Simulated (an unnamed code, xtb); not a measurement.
**Two isomers of C4H2BrClF2**

We compare a, `FC(F)(Cl)C1=C(Br)C1`, a singlet, with b, `FC(F)(Br)C#CCCl`, a singlet. Both are isolated molecules in the gas phase, relaxed with B3LYP/def2-SVP; the shapes shown needn't be the lowest conformers.

a (Å):

```xyz
10

C    -2.2495   -0.5320    1.6031
C    -1.2531    0.1003    0.7196
C    -0.6947    1.1524    0.2019
C    -0.1963   -0.1524   -0.3402
Br   -0.5799    2.9904    0.0838
Cl   -3.4899   -1.3950    0.6126
F    -2.8686    0.3788    2.3673
F    -1.6745   -1.4313    2.4212
H    -0.5132   -0.4748   -1.3445
H     0.7910   -0.5306   -0.0346
```

b (Å):

```yaml
atoms:
  - { symbol: C, position_ang: [-3.1767, -0.7059, 0.8505] }
  - { symbol: C, position_ang: [-1.8474, -0.1278, 0.7042] }
  - { symbol: C, position_ang: [-0.7453, 0.3596, 0.5848] }
  - { symbol: C, position_ang: [0.5715, 0.9531, 0.4446] }
  - { symbol: Br, position_ang: [-3.1307, -2.6347, 0.4020] }
  - { symbol: Cl, position_ang: [1.8198, -0.2447, -0.0956] }
  - { symbol: F, position_ang: [-4.0654, -0.1121, 0.0376] }
  - { symbol: F, position_ang: [-3.6327, -0.5832, 2.1077] }
  - { symbol: H, position_ang: [0.9150, 1.3678, 1.4034] }
  - { symbol: H, position_ang: [0.5560, 1.7621, -0.3000] }
```

Task: Which of the two would you expect CCSD(T)/def2-SVP + ΔMP2/def2-TZVPP electronic energies to favour?

Result: Structure b; the calculation gives E(b) − E(a) = −12.5 kcal/mol.

Level by level:

```tsv
level	geometry	E(b) − E(a) (kcal/mol)	departure from the last row (kcal/mol)	job, with rough time for the two
GFN2-xTB	GFN2-xTB	−14.2	−1.7	optimisation
HF/STO-3G	GFN2-xTB	−13.7	−1.2	single point, 0.62 s
r2SCAN-D4/def2-SVP	GFN2-xTB	−6.1	+6.4	single point, 4.6 s
B3LYP/def2-SVP	B3LYP/def2-SVP	−10.5	+2.0	optimisation, 43 s
HF/def2-SVP	B3LYP/def2-SVP	−14.3	−1.8	part of the CCSD(T) run
MP2/def2-SVP	B3LYP/def2-SVP	−8.4	+4.1	part of the CCSD(T) run
CCSD(T)/def2-SVP	B3LYP/def2-SVP	−9.1	+3.4	single point
CCSD(T)/def2-SVP + ΔMP2/def2-TZVPP	B3LYP/def2-SVP	−12.5		single point, 1.9 min
```

As drawn, b has 1 C≡C in place of 1 C–C, 1 C=C. Structure a has a 3-membered ring, b no ring.

The levels shown agree on the order. The largest departure from CCSD(T)/def2-SVP + ΔMP2/def2-TZVPP is that of r2SCAN-D4/def2-SVP, 6.4 kcal/mol. The last row adds to CCSD(T) the change of the MP2 difference between the two basis sets, here −3.4 kcal/mol, a large step that makes the value less sure.

With thermal terms from frequencies at re-optimised GFN2-xTB minima (ideal gas, soft modes damped towards free rotors, one conformer each, 298.15 K, 1 atm): the zero-point term adds −0.6 kcal/mol; ΔH is −12.7 and ΔG −13.9 kcal/mol.

The correlated steps freeze 20 core orbitals; the filled d shell of Br is correlated, in a basis made for valence electrons. Codes used: unnamed code, xtb 6.7.1; the last row on 4 threads of Arm Neoverse V1 on a shared host.
